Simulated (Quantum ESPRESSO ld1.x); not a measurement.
ld1.x (Quantum ESPRESSO 7.5) input

```
 &input
    zed=84.0,
    iswitch=1,
    rel=2,
    dft='BLYP',
    config='[Kr] 4d10 4f12 5s0 5p0',
    rel_dist='average',
    verbosity='high',
    lsmall=.true.,
    prefix='ld1',
    max_out_wfc=37,
    file_charge='ld1.rho',
 /
```

Output (excerpt):

```
     Program LD1 v.7.5 starts

     --------------------------- All-electron run ----------------------------

     dirac relativistic calculation

     atomic number is 84.00
     dft =BLYP   lsd =0 sic =0 latt =0  beta=0.20 tr2=1.0E-14
     Exchange-correlation= BLYP
                           (   1   3   1   3   0   0   0)
     mesh =2131 r(mesh) = 100.40211 a.u. xmin = -8.00 dx = 0.00800
     1 Ry =  13.60569312 eV, c = 137.03599908

     n l j   nl                  e(Ry)          e(Ha)          e(eV)
     Spin orbit split results
     1 0 0.5 1S 1( 2.00)   -6900.001991444   -3450.000995722 -93879.3096436
     2 0 0.5 2S 1( 2.00)   -1288.910550138    -644.455275069 -17536.5214082
     2 1 0.5 2P 1( 2.00)   -1241.066979956    -620.533489978 -16885.5764744
     2 1 1.5 2P 1( 4.00)   -1060.296232708    -530.148116354 -14426.0651617
     3 0 0.5 3S 1( 2.00)    -353.123469854    -176.561734927  -4804.4895654
     3 1 0.5 3P 1( 2.00)    -331.539084439    -165.769542219  -4510.8190411
     3 1 1.5 3P 1( 4.00)    -290.794048628    -145.397024314  -3956.4545876
     4 0 0.5 4S 1( 2.00)    -121.143085851     -60.571542925  -1648.2356501
     4 1 0.5 4P 1( 2.00)    -111.672847500     -55.836423750  -1519.3864933
     4 1 1.5 4P 1( 4.00)    -101.160180854     -50.580090427  -1376.3543770
     3 2 1.5 3D 1( 4.00)    -255.675916772    -127.837958386  -3478.6480625
     3 2 2.5 3D 1( 6.00)    -247.058085564    -123.529042782  -3361.3964957
     4 2 1.5 4D 1( 4.00)     -85.785680604     -42.892840302  -1167.1736446
     4 2 2.5 4D 1( 6.00)     -83.764587008     -41.882293504  -1139.6752654
     4 3 2.5 4F 1( 5.14)     -63.792758525     -31.896379263   -867.9446960
     4 3 3.5 4F 1( 6.86)     -63.282455243     -31.641227621   -861.0016661
     5 0 0.5 5S 1( 0.00)     -57.421908036     -28.710954018   -781.2648593
     5 1 0.5 5P 1( 0.00)     -53.508101216     -26.754050608   -728.0148047
     5 1 1.5 5P 1( 0.00)     -50.288506823     -25.144253412   -684.2099914
     Averaged results
     1 0     1S 1( 2.00)   -6900.001991444   -3450.000995722 -93879.3096436
     2 0     2S 1( 2.00)   -1288.910550138    -644.455275069 -17536.5214082
     2 1     2P 1( 6.00)   -1120.553148457    -560.276574229 -15245.9022659
     3 0     3S 1( 2.00)    -353.123469854    -176.561734927  -4804.4895654
     3 1     3P 1( 6.00)    -304.375727232    -152.187863616  -4141.2427388
     4 0     4S 1( 2.00)    -121.143085851     -60.571542925  -1648.2356501
     4 1     4P 1( 6.00)    -104.664403069     -52.332201535  -1424.0317491
     3 2     3D 1(10.00)    -250.505218047    -125.252609024  -3408.2971225
     4 2     4D 1(10.00)     -84.573024447     -42.286512223  -1150.6746171
     4 3     4F 1(12.00)     -63.501156649     -31.750578325   -863.9772503
     5 0     5S 1( 0.00)     -57.421908036     -28.710954018   -781.2648593
     5 1     5P 1( 0.00)     -51.361704954     -25.680852477   -698.8115959

     final scf error:  1.4E-15 reached in  28 iterations

     Etot =  -43900.793523 Ry,  -21950.396761 Ha, -597300.724523 eV

     Ekin =   51677.846263 Ry,   25838.923131 Ha,  703112.917505 eV
     Encl = -108334.619491 Ry,  -54167.309745 Ha,-1473967.587388 eV
     Eh   =   13516.212021 Ry,    6758.106010 Ha,  183897.432938 eV
     Exc  =    -760.232315 Ry,    -380.116157 Ha,  -10343.487578 eV

     normalization and overlap integrals

     s(1S/1S) =  1.000000  <r> =   0.0155  <r2> =    0.0003  r(max) =   0.0094
     LC norm =  0.89653908 + SC norm =  0.10346092 =  1.00000000
     s(2S/2S) =  1.000000  <r> =   0.0646  <r2> =    0.0050  r(max) =   0.0553
     LC norm =  0.97603040 + SC norm =  0.02396960 =  1.00000000
     s(2P/2P) =  1.000000  <r> =   0.0529  <r2> =    0.0035  r(max) =   0.0408
     LC norm =  0.97593940 + SC norm =  0.02406060 =  1.00000000
     s(2P/2P) =  1.000000  <r> =   0.0621  <r2> =    0.0047  r(max) =   0.0483
     LC norm =  0.97899089 + SC norm =  0.02100911 =  1.00000000
     s(3S/3S) =  1.000000  <r> =   0.1678  <r2> =    0.0324  r(max) =   0.1565
     LC norm =  0.99188010 + SC norm =  0.00811990 =  1.00000000
     s(3P/3P) =  1.000000  <r> =   0.1584  <r2> =    0.0293  r(max) =   0.1456
     LC norm =  0.99193425 + SC norm =  0.00806575 =  1.00000000
     s(3P/3P) =  1.000000  <r> =   0.1750  <r2> =    0.0356  r(max) =   0.1616
     LC norm =  0.99282163 + SC norm =  0.00717837 =  1.00000000
     s(4S/4S) =  1.000000  <r> =   0.3648  <r2> =    0.1502  r(max) =   0.3483
     LC norm =  0.99708886 + SC norm =  0.00291114 =  1.00000000
     s(4P/4P) =  1.000000  <r> =   0.3643  <r2> =    0.1509  r(max) =   0.3455
     LC norm =  0.99718029 + SC norm =  0.00281971 =  1.00000000
     s(4P/4P) =  1.000000  <r> =   0.3964  <r2> =    0.1782  r(max) =   0.3743
     LC norm =  0.99750555 + SC norm =  0.00249445 =  1.00000000
     s(3D/3D) =  1.000000  <r> =   0.1517  <r2> =    0.0270  r(max) =   0.1251
     LC norm =  0.99293309 + SC norm =  0.00706691 =  1.00000000
     s(3D/3D) =  1.000000  <r> =   0.1567  <r2> =    0.0287  r(max) =   0.1291
     LC norm =  0.99316687 + SC norm =  0.00683313 =  1.00000000
     s(4D/4D) =  1.000000  <r> =   0.3946  <r2> =    0.1789  r(max) =   0.3654
     LC norm =  0.99768842 + SC norm =  0.00231158 =  1.00000000
     s(4D/4D) =  1.000000  <r> =   0.4042  <r2> =    0.1874  r(max) =   0.3743
     LC norm =  0.99776910 + SC norm =  0.00223090 =  1.00000000
     s(4F/4F) =  1.000000  <r> =   0.3933  <r2> =    0.1798  r(max) =   0.3215
     LC norm =  0.99807196 + SC norm =  0.00192804 =  1.00000000
     s(4F/4F) =  1.000000  <r> =   0.3977  <r2> =    0.1836  r(max) =   0.3241
     LC norm =  0.99810341 + SC norm =  0.00189659 =  1.00000000
     s(5S/5S) =  1.000000  <r> =   0.7100  <r2> =    0.5616  r(max) =   0.6985
     LC norm =  0.99887750 + SC norm =  0.00112250 =  1.00000000
     s(5P/5P) =  1.000000  <r> =   0.7286  <r2> =    0.5933  r(max) =   0.7155
     LC norm =  0.99893299 + SC norm =  0.00106701 =  1.00000000
     s(5P/5P) =  1.000000  <r> =   0.7766  <r2> =    0.6736  r(max) =   0.7628
     LC norm =  0.99901850 + SC norm =  0.00098150 =  1.00000000

     LC charge = 57.41563806 + SC charge =  0.58436194 = 58.00000000

     ------------------------ End of All-electron run ------------------------
```

Run on one thread of a shared host, so times are rough (Intel(R) Xeon(R) Processor @ 2.60GHz): 0.55 s of CPU time, 1.6 s wall, 28 iterations on 2131 mesh points.
